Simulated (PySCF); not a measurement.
Isomers of C7H12. Theory: TDDFT CAM-B3LYP/def2-SVPD, vertical, gas phase, core orbitals frozen in the response in PySCF. Geometries: PBE0-D3(BJ)/def2-SVP; one conformer of each isolated species. Triplets are in the Tamm–Dancoff approximation.

A. `C1C[C@H]2CC[C@@H]1C2`
B. `C#CCCC(C)C`
C. `C1C[C@H]2C[C@@H](C1)C2`
D. `C=C(CC)C1CC1`

Lowest singlet levels (six at most, fewer where fewer were computed) with oscillator strengths:

1. 6.60 eV (f 0.247); 6.67 eV (f 0.020); 7.10 eV (f 0.013); 7.34 eV (f 0.003); 7.57 eV (f 0.041); 7.85 eV (f 0.005); T1 4.13 eV
2. 6.49 eV (f 0.000); 6.75 eV (f 0.002); 6.77 eV (f 0.001); 7.49 eV (f 0.031); 7.54 eV (f 0.053); 8.29 eV (f 0.029); T1 5.35 eV
3. 8.01 eV (f 0.000); 8.38 eV (f 0.002); 8.73 eV (f 0.000); 8.82 eV (f 0.046); 8.93 eV (f 0.000); 8.94 eV (f 0.012); T1 7.82 eV
4. 7.82 eV (f 0.000); 8.02 eV (f 0.035); 8.24 eV (f 0.009); 8.44 eV (f 0.010); 8.45 eV (f 0.007); 8.58 eV (f 0.012); T1 7.64 eV

Problem. Match each spectrum to its molecule.

Solution. 1 = D, 2 = B, 3 = A, 4 = C.
- A: S1 at 8.01 eV, HOMO→LUMO (94%); Löwdin shares by element: HOMO carbon 50% or more (atoms not listed hold the other 50%); LUMO carbon 29% or more (atoms not listed hold the other 71%); HOMO -9.53 and LUMO 1.34 eV; point group C2v, 3 of its 6 listed states under f = 0.0005.
- B: S1 at 6.49 eV, HOMO→LUMO+5 (16%), HOMO→LUMO+4 (15%), HOMO→LUMO (10%); Löwdin shares by element: HOMO carbon 85% or more, hydrogen 4% or more; LUMO carbon 38% or more (atoms not listed hold the other 62%); HOMO -9.01 and LUMO 1.28 eV.
- C: S1 at 7.82 eV, HOMO→LUMO (94%); Löwdin shares by element: HOMO carbon 54% or more (atoms not listed hold the other 46%); LUMO carbon 30% or more (atoms not listed hold the other 70%); HOMO -9.29 and LUMO 1.35 eV; point group Cs, 1 of its 6 listed states under f = 0.0005.
- D: S1 at 6.60 eV, HOMO→LUMO+1 (96%); Löwdin shares by element: HOMO carbon 76% or more (atoms not listed hold the other 24%); LUMO carbon 39% or more (atoms not listed hold the other 61%); HOMO -7.96 and LUMO 1.43 eV; point group Cs.
B and D have S1 within 0.11 eV of each other; their strongest listed levels stand at 7.54 eV (f 0.053) and 6.60 eV (f 0.247).

Run times: 4 timed runs behind this (TDDFT CAM-B3LYP/def2-SVPD; inputs of 19 atoms) took 98 s to 3.4 min of wall time each, on one thread of Intel Xeon 6975P-C (where recorded). Some hosts were shared with other jobs.
